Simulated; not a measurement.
Consider the isomerisation: `BC(C)C=O` → `BCC(C)=O`.

Calculated with an electronic-structure code (gas phase, PBE0-D4/def2-TZVP geometries, no zero-point term in ΔE). CCSD(T)/CBS is the MP2 limit (def2-TZVPP, def2-QZVPP) plus CCSD(T) − MP2 in def2-TZVPP, frozen cores. DFT in def2-TZVPP. Each species was taken in one conformer, which may not be the lowest.

CCSD(T)/CBS gives -34.7 kJ/mol.

Q: Another level gave -31.2 kJ/mol. Which?
A. r2SCANh-D4/def2-TZVPP
B. BHLYP/def2-TZVPP
C. BLYP-D4/def2-TZVPP
D. MP2/def2-TZVPP

A: A. r2SCANh-D4 -31.2, BLYP-D4 -37.9, MP2/def2-TZVPP -27.2, BHLYP -48.0 kJ/mol.

Largest T1 diagnostic among the species: 0.014.

Leaving LDA and LC-ωPBE aside and taking each functional with its dispersion term where it has one, the values, not all of them listed here, spread over 23.7 kJ/mol, from BHLYP-D4 to PBE-D4. LDA lies +14.7 kJ/mol from PBE without D4. In def2-TZVPP, CCSD(T) changes the Hartree–Fock value by +35.2 kJ/mol (the triples alone add +5.4 kJ/mol) and MP2 changes it by +41.3 kJ/mol. From PBE to PBE0 (25 % exact exchange), in def2-TZVPP and without D4, ΔE moves by −4.1 kJ/mol.

CCSD(T)/CBS has its own doubt, a few kJ/mol and more with outer-core shells, so smaller differences from it don't rank the levels.

Wall-clock times of runs on species here (12 atoms): BLYP-D4/def2-TZVPP single point (2 runs), 2.1 to 2.4 s each; CCSD(T)/def2-TZVPP single point (2 runs), 2.5 to 2.6 min each. They ran on 4 threads of Arm Neoverse V1 (where recorded). Some hosts were shared, so the times are rough. The program was a development build.
